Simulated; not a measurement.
Polarisabilities and homonuclear dispersion coefficients (atomic units). Level of theory: non-relativistic Kohn-Sham, PBE, spin-unpolarised, spherical densities, point nucleus (a radial shooting solver on a logarithmic mesh with Libxc functionals). Response by self-consistent Sternheimer equations with the Hartree and adiabatic LDA kernel. For heavy and open-shell atoms this level of theory can miss by tens of per cent. "Uncoupled" leaves out the induced potential. Quadrupole and octupole values are given only where no p, d or f shell is open. The Sternheimer factor gamma scales a distant field gradient at the nucleus by 1 - gamma.

| species | configuration | alpha1 (bohr^3) | alpha1, uncoupled | alpha2 (bohr^5) | alpha3 (bohr^7) | C6 | C8 | Sternheimer gamma | recommended alpha1 |
|---|---|---|---|---|---|---|---|---|---|
| Tl | [Hg] 6p1 | 91.00 | 137.2 | - | - | 1040 | - | - | 50 +/- 2 |
| Be+ | [He] 2s1 | 19.60 | 25.61 | 64.51 | 591.1 | 50.85 | 1198 | 0.484 | - |
| Eu | [Xe] 4f7 6s2 | 215.1 | 421.2 | - | - | 3658 | - | - | 184 +/- 20 |
| Sr | [Kr] 5s2 | 198.3 | 374.7 | 5340 | 136700 | 3187 | 428700 | 6.34 | 197.2 +/- 0.2 |
| Hs+ | [Rn] 5f14 6d5 7s2 | 55.85 | 117.7 | - | - | 612.5 | - | - | - |
| Pt+ | [Xe] 4f14 5d9 | 14.34 | 23.01 | - | - | 105.5 | - | - | - |
| Db3+ | [Rn] 5f14 6d2 | 8.959 | 14.35 | - | - | 59.95 | - | - | - |
| Bh3+ | [Rn] 5f14 6d4 | 9.111 | 14.36 | - | - | 64.85 | - | - | - |
| Mo | [Kr] 4d5 5s1 | 91.44 | 159.5 | - | - | 986.5 | - | - | 87 +/- 6 |

Recommended values: Schwerdtfeger and Nagle, table of static dipole polarisabilities (2023 update), measured or computed.

Beside tabulated values, note that relativity, absent from the non-relativistic runs, is large for the heavy elements, and spin-unpolarised runs miss the spin-polarisation part of the exchange energy of open shells.

Cost: 9 timed runs behind this took 0.11 to 5.2 s of wall time each (median 1.4 s), on one thread (processor not recorded).
